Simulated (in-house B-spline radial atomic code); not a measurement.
Ionisation energies with and without relativity, with size and susceptibility from the Dirac run. Dirac energy differences include first-order Breit, QED and recoil terms. NIST's values go from ground level to ground level; the uncertainty of those that are theory runs from under 0.1 % in few-electron ions to several per cent in heavy many-electron ones. Computed with a B-spline radial code for spherical atoms: non-relativistic Hartree-Fock and Dirac-Hartree-Fock, averages of the configuration (point nuclei without relativity, finite nuclei with it).

For ions that NIST doesn't list, the configuration is carried over from the isoelectronic series.

```
ion           configuration     configuration after  ionisation non-relativistic (eV)  ionisation Dirac Breit and QED (eV)  tabulated value (eV)    tabulated kind  radius at density 0.001 (bohr)  diamagnetic susceptibility (10⁻⁶ cm³/mol)
Li+                     1s2                     1s1                             74.46                                74.45               75.6401  tabulated theory                           1.823                                   -0.70522
 S+            [Ne] 3s2 3p3            [Ne] 3s2 3p2                             21.34                                21.32              23.33788          measured                           3.711                                    -16.658
Zn+           [Ar] 3d10 4s1               [Ar] 3d10                             16.56                                16.83              17.96439          measured                           3.671                                    -17.718
As+       [Ar] 3d10 4s2 4p2       [Ar] 3d10 4s2 4p1                             17.31                                17.30               18.5892          measured                           3.985                                    -24.043
Mo+                [Kr] 4d5                [Kr] 4d4                             13.96                                13.71                 16.16    semi-empirical                           3.949                                    -30.593
Rh+                [Kr] 4d8                [Kr] 4d7                             17.75                                17.41                 18.08    semi-empirical                           3.673                                    -28.589
Dy+           [Xe] 4f10 6s1               [Xe] 4f10                             10.16                                10.76                11.647    semi-empirical                           4.486                                    -43.902
Tm+           [Xe] 4f13 6s1               [Xe] 4f13                             10.43                                11.14                12.065    semi-empirical                           4.418                                    -41.566
Po+  [Xe] 4f14 5d10 6s2 6p3  [Xe] 4f14 5d10 6s2 6p2                             16.17                                16.45                  19.3    semi-empirical                           4.381                                    -49.927
Lr+           [Rn] 5f14 7s2           [Rn] 5f14 7s1                             10.96                                13.09                 14.54  tabulated theory                           4.672                                    -56.736
Rg+       [Rn] 5f14 6d9 7s1       [Rn] 5f14 6d7 7s2                                 -                                    -                     -                 -                           4.053                                    -54.282
```

Cost: 43 timed runs behind this needed 0.01 to 3.8 s of wall time each (median 0.19 s), on one thread (processor not recorded).
